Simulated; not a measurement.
Reaction (germylene loss): `C=C[SiH2][GeH3]` → `C=C[SiH3]` + `[GeH2]`

Computed with an electronic-structure code on PBE0-D4/def2-TZVP structures; ΔE is electronic, products minus reactants. CCSD(T)/CBS adds triple-zeta CCSD(T) − MP2 to the extrapolated MP2 energy (def2 sets, frozen cores). Functionals use def2-TZVPP. B3LYP here is the variant with VWN-RPA as its local correlation; programs differ in this. For Ge outer-core shells are correlated without core-valence functions, which leaves a few kJ/mol of doubt a bond. Scalar relativity is left out up to krypton. Each species was taken in one conformer, which may not be the lowest.

CCSD(T)/CBS gives +1.95 eV.

Q: Another level gave +1.54 eV. Which?
A. PBE0/def2-TZVPP
B. ωB97M-V/def2-TZVPP
C. B3LYP-D4/def2-TZVPP
D. HF/def2-TZVPP

A: D. HF/def2-TZVPP 1.54, B3LYP-D4 1.79, ωB97M-V 1.83, PBE0 2.01 eV.

Largest T1 diagnostic among the species: 0.012.

The D4 term adds +0.13 eV with B3LYP and +0.07 eV with PBE0; it sums over pairs of atoms, weighted by their polarisabilities, and B3LYP, whose exchange is more repulsive, gets the larger term. From PBE to PBE0 (25 % exact exchange), in def2-TZVPP and without D4, ΔE moves by +0.08 eV. In def2-TZVPP, CCSD(T) changes the Hartree–Fock value by +0.43 eV (the triples alone add +0.06 eV) and MP2 changes it by +0.57 eV.

CCSD(T)/CBS has its own doubt, a few kJ/mol and more with outer-core shells, so smaller differences from it don't rank the levels.

Wall times of runs on species here (3 to 12 atoms): PBE0-D4/def2-TZVPP single point (3 runs), 0.55 to 3.7 s each on 2 to 4 threads; PBE0-D4/def2-TZVP vibrational analysis (2 runs), 3 to 65 s each on 2 threads. The processor was Arm Neoverse V1 (where recorded). Some hosts were shared, so the times are rough. The program was a development build.
